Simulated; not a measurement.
Two isomers of CH5Cl2NSi: A = `N[SiH2]C(Cl)Cl`, B = `CN[SiH](Cl)Cl`.

Calculated with an electronic-structure code (gas phase, PBE0-D4/def2-TZVP geometries, no zero-point term in ΔE). CBS: MP2 limit from def2 TZ/QZ plus the TZ coupled-cluster correction, frozen cores. DFT in def2-TZVPP. B3LYP here is the variant with VWN-RPA as its local correlation; programs differ in this. Each species was taken in one conformer, which may not be the lowest.

**Question.** Which isomer does CCSD(T)/CBS put lower? Give the gap. (An estimate is asked.)

**Answer.** Computed: B, by 271.1 kJ/mol.

**Question.** Give E(B) − E(A) in kJ/mol with ωB97M-V, PBE-D4, B3LYP, CCSD(T)/def2-TZVPP, MP2/def2-TZVPP, HF/def2-TZVPP, B3LYP-D4. (Estimate.)

**Answer.** The calculation gave: ωB97M-V -273.6, PBE-D4 -260.3, B3LYP -271.3, CCSD(T)/def2-TZVPP -270.7, MP2/def2-TZVPP -277.0, HF/def2-TZVPP -294.2, B3LYP-D4 -270.3. None reverses the order clearly.

Largest T1 diagnostic: 0.010.

In def2-TZVPP, CCSD(T) changes the Hartree–Fock value by +23.5 kJ/mol (the triples alone add +4.8 kJ/mol) and MP2 changes it by +17.2 kJ/mol. From PBE to PBE0 (25 % exact exchange), in def2-TZVPP and without D4, E(B) − E(A) moves by −11.7 kJ/mol.

Wall-clock times of runs on species here (10 atoms): PBE-D4/def2-TZVPP single point (2 runs), 2.2 to 2.9 s each; PBE0-D4/def2-TZVP vibrational analysis, 2.3 min. They ran on 4 threads of Arm Neoverse V1 or Intel Xeon Platinum 8488C. The hosts were shared with other jobs. The program was a development build.
